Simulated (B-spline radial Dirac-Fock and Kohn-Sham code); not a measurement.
X-ray scattering factor of Rf⁸⁶⁺

System: Rf⁸⁶⁺, 1s2 2s2 2p6 3s2 3p6 (predicted ground configuration).

Model: Dirac-Fock orbitals of the configuration average with a finite nucleus. Program: a B-spline atomic structure program. f₀ is the Fourier transform of the spherical electron density, S the Waller-Hartree incoherent function, and s = sin θ/λ. The electron scattering factor follows from the Mott-Bethe formula f_e = 0.023934 Å⁻¹·(Z − f₀)/s².

```
s (Å⁻¹)      f₀       S  f_e (Å)
      0  18.000   0.000        –
   0.05  17.997   0.003  823.356
    0.1  17.989   0.013  205.859
   0.15  17.975   0.029   91.508
    0.2  17.956   0.051   51.485
   0.25  17.931   0.079   32.960
    0.3  17.901   0.114   22.897
   0.35  17.865   0.155   16.829
    0.4  17.824   0.201   12.891
   0.45  17.778   0.254   10.191
    0.5  17.726   0.312    8.260
    0.6  17.608   0.445    5.744
    0.7  17.470   0.599    4.227
    0.8  17.312   0.772    3.242
    0.9  17.137   0.964    2.567
      1  16.944   1.171    2.084
    1.1  16.736   1.393    1.726
    1.2  16.512   1.627    1.454
    1.4  16.024   2.126    1.074
    1.6  15.492   2.654    0.827
    1.8  14.925   3.198    0.658
      2  14.335   3.747    0.537
    2.5  12.819   5.087    0.349
      3  11.354   6.322    0.246
    3.5  10.037   7.425    0.184
      4   8.920   8.394    0.142
      5   7.296   9.966    0.093
      6   6.286  11.136    0.065
```

f₀ starts at the number of electrons, 18, and has fallen to half at s ≈ 3.96 Å⁻¹. The sum of ⟨r²⟩ over the electrons is 0.1505 bohr². For an ion f_e diverges as s goes to zero, because of the net charge.

Values without a named source are computed, but for edge energies of neutral atoms, which are taken from tables.
